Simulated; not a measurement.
Reactions of C₂H₉BOSi, SMILES `BC([SiH3])OC`.

Isolated molecules relaxed with PBE0-D4/def2-TZVP; ΔE leaves out vibrations. CBS: MP2 limit from def2 TZ/QZ plus the TZ coupled-cluster correction, frozen cores. This one scheme is used for every species. Functionals use def2-TZVPP. B3LYP here is the variant with VWN-RPA as its local correlation; programs differ in this. For Ge, Se outer-core shells are correlated without core-valence functions, which leaves a few kJ/mol of doubt a bond. Scalar relativity is left out up to krypton. Each species was taken in one conformer, which may not be the lowest.

```json
{"reaction": "`BC([SiH3])OC` + `BN[SiH2]F` → `BN(C)[SiH2]F` + `BC(O)[SiH3]`", "B3LYP-D4 (kcal/mol)": "-1.1", "HF/CBS(def2) (kcal/mol)": "-0.7", "r2SCAN-D4 (kcal/mol)": "-0.9"}
{"reaction": "`BC([SiH3])OC` + `[NH2][AlH2]` → `[AlH2][NH][SiH3]` + `BCOC`", "B3LYP-D4 (kcal/mol)": "-13.3", "HF/CBS(def2) (kcal/mol)": "-23.4", "r2SCAN-D4 (kcal/mol)": "-11.2"}
{"reaction": "`BC([SiH3])OC` + `[GeH3][SeH]` → `[SiH3][Se][GeH3]` + `BCOC`", "B3LYP-D4 (kcal/mol)": "-16.4", "HF/CBS(def2) (kcal/mol)": "-23.8", "r2SCAN-D4 (kcal/mol)": "-15.1"}
{"reaction": "`BC([SiH3])OC` + `C=C[SiH2]O` → `C=C[SiH2]O[SiH3]` + `BCOC`", "B3LYP-D4 (kcal/mol)": "-27.0", "HF/CBS(def2) (kcal/mol)": "-39.1", "r2SCAN-D4 (kcal/mol)": "-23.8"}
{"reaction": "`BC([SiH3])OC` + H–F → `BC(F)[SiH3]` + CH₃OH", "B3LYP-D4 (kcal/mol)": "2.4", "HF/CBS(def2) (kcal/mol)": "-3.6", "r2SCAN-D4 (kcal/mol)": "3.4"}
{"reaction": "`BC([SiH3])OC` + `B[SiH2]N` → `B[SiH2]N[SiH3]` + `BCOC`", "B3LYP-D4 (kcal/mol)": "-14.1", "HF/CBS(def2) (kcal/mol)": "-23.7", "r2SCAN-D4 (kcal/mol)": "-11.7"}
{"reaction": "`BC([SiH3])OC` + `N=CC[SiH3]` → `N=CC[SiH2][SiH3]` + `BCOC`", "B3LYP-D4 (kcal/mol)": "-2.0", "HF/CBS(def2) (kcal/mol)": "-6.2", "r2SCAN-D4 (kcal/mol)": "-0.8"}
{"reaction": "`BC([SiH3])OC` + `CC(=N)Cl` → `C/C(Cl)=N\\[SiH3]` + `BCOC`", "B3LYP-D4 (kcal/mol)": "-9.6", "HF/CBS(def2) (kcal/mol)": "-18.0", "r2SCAN-D4 (kcal/mol)": "-6.8"}
{"reaction": "`BC([SiH3])OC` + `[OH][AlH][Cl]` → `C[O][AlH][Cl]` + `BC(O)[SiH3]`", "B3LYP-D4 (kcal/mol)": "3.4", "HF/CBS(def2) (kcal/mol)": "0.9", "r2SCAN-D4 (kcal/mol)": "4.4"}
```

Question: Give the CCSD(T)/CBS values in the same order. (Best estimate.)

Answer: Computed: -2.1, -13.6, -17.4, -26.4, 4.8, -14.2, -1.5, -8.4, 4.2 kcal/mol.

Largest T1 diagnostic: 0.013, for `BC([SiH3])OC`.

Wall times of runs on species here (2 to 14 atoms): PBE0-D4/def2-TZVPP single point (22 runs), 0.15 to 5.5 s each; B3LYP-D4/def2-TZVPP single point (22 runs), 0.25 to 8.5 s each; r2SCAN-D4/def2-TZVPP single point (22 runs), 0.5 to 10 s each; PBE0-D4/def2-TZVP relaxation (22 runs), 0.76 s to 1.7 min each; CCSD(T)/def2-TZVPP single point (22 runs), 0.25 s to 14 min each; PBE0-D4/def2-TZVP vibrational analysis (19 runs), 1.2 s to 4 min each. They ran on 2 to 4 threads of various Arm Neoverse and Intel Xeon processors (where recorded). Some hosts were shared, so the times are rough. The program was a development build.
